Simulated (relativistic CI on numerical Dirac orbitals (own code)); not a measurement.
## Calculated levels, Fm⁶⁺

Computed by Dirac-Coulomb-Breit CI, orbitals from a KLI potential per configuration, model QED (radiative potential, 1s self-energy scaled to tabulated hydrogen-like ionisation energies), valence Slater integrals scaled by 0.85 (own radial code, finite nucleus).

Configuration list (outside the closed core [Rn]): 5f⁸.

The lowest level is 5f⁸ ⁷F6, with 63 % of that term; Hund's rules for 5f⁸ give ⁷F with J = 6, in agreement.

| No. | Configuration | Term | J | E (cm⁻¹) | % | Landé g | jj configuration (%) |
| --- | --- | --- | --- | --- | --- | --- | --- |
| 1 | 5f⁸ | ⁷F | 6 | 0.0 | 63 | 1.417 | 5f7/2^2 (42) |
| 2 | 5f⁸ | ⁷F | 4 | 5367.2 | 34 | 1.401 | 5f7/2^2 (54) |
| 3 | 5f⁸ | ⁷F | 5 | 8474.0 | 75 | 1.442 | 5f5/2^5 5f7/2^3 (56) |
| 4 | 5f⁸ | ⁷F | 2 | 11600.9 | 45 | 1.424 | 5f7/2^2 (38) |
| 5 | 5f⁸ | ⁷F | 3 | 12020.4 | 61 | 1.436 | 5f5/2^5 5f7/2^3 (60) |
| 6 | 5f⁸ | ⁷F | 1 | 15278.6 | 64 | 1.443 | 5f5/2^5 5f7/2^3 (52) |
| 7 | 5f⁸ | ⁷F | 0 | 15284.6 | 59 |  | 5f5/2^4 5f7/2^4 (42) |
| 8 | 5f⁸ | ³H | 6 | 19118.5 | 18 | 1.100 | 5f7/2^2 (50) |
| 9 | 5f⁸ | ⁷F | 4 | 22619.3 | 49 | 1.294 | 5f5/2^4 5f7/2^4 (38) |
| 10 | 5f⁸ | ⁵L | 10 | 25877.4 | 58 | 1.143 | 5f5/2^5 5f7/2^3 (79) |
| 11 | 5f⁸ | ⁵D | 4 | 26117.6 | 40 | 1.195 | 5f5/2^5 5f7/2^3 (50) |
| 12 | 5f⁸ | ⁵H | 7 | 26920.2 | 24 | 1.103 | 5f5/2^5 5f7/2^3 (91) |
| 13 | 5f⁸ | ⁵H | 5 | 28470.4 | 30 | 1.119 | 5f5/2^5 5f7/2^3 (70) |
| 14 | 5f⁸ | ⁷F | 2 | 29414.9 | 38 | 1.377 | 5f5/2^4 5f7/2^4 (40) |
| 15 | 5f⁸ | ⁵L | 8 | 29829.0 | 32 | 1.102 | 5f5/2^5 5f7/2^3 (76) |
| 16 | 5f⁸ | ⁵G | 3 | 30240.8 | 36 | 0.892 | 5f5/2^5 5f7/2^3 (69) |
| 17 | 5f⁸ | ⁵L | 9 | 30726.9 | 53 | 1.126 | 5f5/2^5 5f7/2^3 (59) |
| 18 | 5f⁸ | ⁵L | 6 | 31795.6 | 27 | 1.011 | 5f5/2^5 5f7/2^3 (49) |
| 19 | 5f⁸ | ⁵G | 2 | 32962.7 | 60 | 0.554 | 5f5/2^5 5f7/2^3 (57) |
| 20 | 5f⁸ | ⁵G | 5 | 33959.6 | 25 | 1.206 | 5f5/2^5 5f7/2^3 (85) |
| 21 | 5f⁸ | ³H | 6 | 35151.2 | 27 | 1.114 | 5f5/2^5 5f7/2^3 (54) |
| 22 | 5f⁸ | ⁵I | 7 | 36129.1 | 25 | 1.089 | 5f5/2^5 5f7/2^3 (51) |
| 23 | 5f⁸ | ³P | 0 | 36138.5 | 36 |  | 5f5/2^4 5f7/2^4 (32) |
| 24 | 5f⁸ | ⁵F | 4 | 37344.3 | 33 | 1.219 | 5f5/2^4 5f7/2^4 (48) |
| 25 | 5f⁸ | ³H | 5 | 37410.9 | 24 | 1.162 | 5f5/2^5 5f7/2^3 (59) |
| 26 | 5f⁸ | ⁵D | 3 | 37666.2 | 34 | 1.331 | 5f5/2^5 5f7/2^3 (52) |
| 27 | 5f⁸ | ⁵H | 7 | 38656.8 | 32 | 1.121 | 5f5/2^4 5f7/2^4 (69) |
| 28 | 5f⁸ | ⁵P | 2 | 40084.7 | 29 | 1.516 | 5f5/2^5 5f7/2^3 (64) |
| 29 | 5f⁸ | ⁵L | 8 | 40506.2 | 42 | 1.131 | 5f5/2^4 5f7/2^4 (74) |
| 30 | 5f⁸ | ³H | 4 | 40724.2 | 31 | 0.850 | 5f5/2^5 5f7/2^3 (48) |

Energies count from the lowest computed level. Filled j subshells are mostly left out of the jj labels.

The mean weight of the leading LS term, summed over parents, in these 30 levels is 40 %, and that of the leading jj configuration (from the same eigenvectors) 57 %, so jj coupling describes them better and the LS labels are nominal.

One configuration and one scale for all Slater integrals: terms of lower spin can come out thousands of cm⁻¹ low, and their order can be wrong.

LS names give the leading component of a level, which can be under half, so a name can repeat, a term be missing and a line seem to break the LS rules.

Timing: the run behind this needed 0.61 s of wall time on one thread (processor not recorded).
